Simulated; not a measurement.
Reactions of ClH4N2Sc, SMILES `[NH2][Sc]([NH2])[Cl]`.

Calculated with an electronic-structure code (gas phase, PBE0-D4/def2-TZVP geometries, no zero-point term in ΔE). CCSD(T)/CBS is the MP2 limit (def2-TZVPP, def2-QZVPP) plus CCSD(T) − MP2 in def2-TZVPP, frozen cores. This one scheme is used for every species. DFT in def2-TZVPP. Elements past krypton have def2 core potentials. For Ge, Sb, Sc outer-core shells are correlated without core-valence functions, which leaves a few kJ/mol of doubt a bond. Scalar relativity is left out up to krypton. Each species was taken in one conformer, which may not be the lowest.

| reaction | PBE-D4 (kJ/mol) | CCSD(T)/CBS(def2) (kJ/mol) |
| --- | --- | --- |
| `[NH2][Sc]([NH2])[Cl]` + HCl → `[NH2][Sc]([Cl])[Cl]` + NH₃ | -115 | -118 |
| `[NH2][Sc]([NH2])[Cl]` + `C#[C][GeH2][CH3]` → `[CH3][Sc]([NH2])[NH2]` + `C#[C][GeH2][Cl]` | 168 | 172 |
| `[NH2][Sc]([NH2])[Cl]` + NH₃ → `[NH2][Sc]([NH2])[NH2]` + HCl | 130 | 132 |
| `[NH2][Sc]([NH2])[Cl]` + `[NH2][SbH2]` → `[NH2][Sc]([NH2])[NH2]` + `[Cl][SbH2]` | 43 | 47 |

Largest T1 diagnostic: 0.014, for `[NH2][Sc]([Cl])[Cl]`.

Wall times of runs on species here (2 to 11 atoms): PBE-D4/def2-TZVPP single point (10 runs), 0.25 to 3.3 s each; PBE0-D4/def2-TZVP vibrational analysis (10 runs), 1.5 s to 2 min each. They ran on 2 to 4 threads of various AMD EPYC, Arm Neoverse and Intel Xeon processors (where recorded). Some hosts were shared with other jobs. The program was a development build.
